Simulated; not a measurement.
Reactions of C₂F₂GeN₂, SMILES `N#[C][Ge]([F])([F])[C]#N`.

Calculated with an electronic-structure code (gas phase, PBE0-D4/def2-TZVP geometries, no zero-point term in ΔE). CCSD(T)/CBS is the MP2 limit (def2-TZVPP, def2-QZVPP) plus CCSD(T) − MP2 in def2-TZVPP, frozen cores. This one scheme is used for every species, atoms too. Functionals use def2-TZVPP. No spin–orbit coupling; open shells (•) take unrestricted orbitals. Spin–orbit coupling would lower the free atoms: a little for C, F; clearly for Ge. Bonds to Ga, Ge are less sure, by a few kJ/mol each and by 10 to 20 or more in all where they break to atoms, as the def2 sets lack core-valence functions. Scalar relativity is left out up to krypton. Each species was taken in one conformer, which may not be the lowest.

| reaction | PBE0-D4 (kcal/mol) | CCSD/CBS(def2) (kcal/mol) | MP2/CBS(def2) (kcal/mol) | CCSD(T)/CBS(def2) (kcal/mol) |
| --- | --- | --- | --- | --- |
| `N#[C][Ge]([F])([F])[C]#N` + `CO[SiH2]Cl` → `N#[C][Ge]([F])([F])[Cl]` + `CO[SiH2]C#N` | -2.2 | -1.5 | -1.1 | -1.5 |
| `N#[C][Ge]([F])([F])[C]#N` + `[OH][GaH2]` → `N#C[O][GaH2]` + `N#[C][GeH]([F])[F]` | 5.4 | 10.8 | 12.3 | 11.3 |
| `N#[C][Ge]([F])([F])[C]#N` → 2 C• + 2 F• + Ge• + 2 N• | 771.5 | 749.1 | 819.8 | 773.9 |
| `N#[C][Ge]([F])([F])[C]#N` + CH₄ → `[CH3][Ge]([F])([F])[C]#N` + `C#N` | -4.9 | -5.7 | -5.1 | -5.4 |
| `N#[C][Ge]([F])([F])[C]#N` + H–F → `N#[C][Ge]([F])([F])[F]` + `C#N` | -13.9 | -14.4 | -13.1 | -13.8 |
| `N#[C][Ge]([F])([F])[C]#N` + HCl → `N#[C][Ge]([F])([F])[Cl]` + `C#N` | -17.7 | -17.1 | -17.3 | -16.9 |
| `N#[C][Ge]([F])([F])[C]#N` + `OBO` → `N#COBO` + `N#[C][GeH]([F])[F]` | 17.3 | 21.7 | 23.1 | 22.0 |
| `N#[C][Ge]([F])([F])[C]#N` + `C[SiH](N)N` → `C[SiH](N)NC#N` + `N#[C][GeH]([F])[F]` | -0.4 | 4.6 | 5.0 | 4.8 |
| `N#[C][Ge]([F])([F])[C]#N` + `CC1C[SiH2]1` → `N#[C][GeH]([F])[F]` + `C[C@H]1[SiH2][C@@H]1C#N` | -6.7 | -4.2 | -4.6 | -4.0 |
| `N#[C][Ge]([F])([F])[C]#N` + H₂ → `N#[C][GeH]([F])[F]` + `C#N` | -8.0 | -8.7 | -6.1 | -7.5 |

Largest T1 diagnostic: 0.015, for `N#C[O][GaH2]`.

Wall-clock times of runs on species here (2 to 13 atoms): PBE0-D4/def2-TZVPP single point (20 runs), 0.05 to 7 s each; MP2/def2-QZVPP single point (12 runs), 9.5 to 39 s each; PBE0-D4/def2-TZVP relaxation (20 runs), 0.15 to 57 s each; PBE0-D4/def2-TZVP vibrational analysis (17 runs), 0.15 s to 3.8 min each. They ran on 2 to 4 threads of various AMD EPYC, Arm Neoverse and Intel Xeon processors (where recorded). Some hosts were shared with other jobs. The program was a development build.
